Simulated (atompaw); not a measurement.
# Building the PAW (atompaw) potential for Po (Z = 84) (PBEsol, scalar-relativistic).

- Element: Po
- Generator: atompaw 4.2.0.5
- Type: PAW
- Functional: PBEsol
- Relativity: scalar-relativistic
- Frozen core: [Kr] 4d10 4f14
- Valence charge: 24
- Reference configuration: 5s2 5p6 5d10 6s2 6p2 (charge +2)
- Partial waves: 5s (bound): rc 1.10 bohr; 6s (bound): rc 1.30 bohr; 5p (bound): rc 1.15 bohr; 6p (bound): rc 1.25 bohr; 5d (bound): rc 1.95 bohr; 5d channel at -3.2 Ry: rc 1.95 bohr
- Local potential: bessel scheme, radius 1.50 bohr
- Core correction: smooth core density matched at 1.80 bohr
- Augmentation charge: sinc compensation charge, radius 1.55 bohr; PAW radius 1.95 bohr; waves and projectors: custom polynom gramschmidtortho

All-electron outer shells of the reference configuration (PBEsol, scalar-relativistic, ld1.x):

```csv
shell,level (eV),outermost node (bohr),outermost maximum (bohr)
4f,-191.63,–,0.34
5s,-190.32,0.43,0.76
5p,-124.53,0.47,0.83
5d,-51.48,0.50,0.99
6s,-34.07,0.95,1.77
6p,-21.22,1.10,2.16
```

Results:

* Cutoffs needed: 70 Ry and 100 Ry (the cutoffs (Ry, on a coarse ladder) from which the occupation-weighted sum of valence levels, in a spherical-Bessel basis at the reference potential, stays within 10 and 1 mRy of its value at 400 Ry)
* Ghost test: no extra level below or beside the all-electron valence levels (s, p, d, f tested) (spherical-Bessel basis up to 400 Ry, 20 bohr box)
* Lowest eigenvalue of the overlap operator: 0.41 (s channel)
* Overlap eigenvalues printed by atompaw (projector basis): 0.00315, 0.331, 0.745, 2.92, 3.56, 3.91
* Share of each valence orbital outside the PAW sphere: 5s 0 %, 6s 47 %, 5p 0 %, 6p 73 %, 5d 5 %

Generation and tests took about 23 s on one core of a shared server CPU.
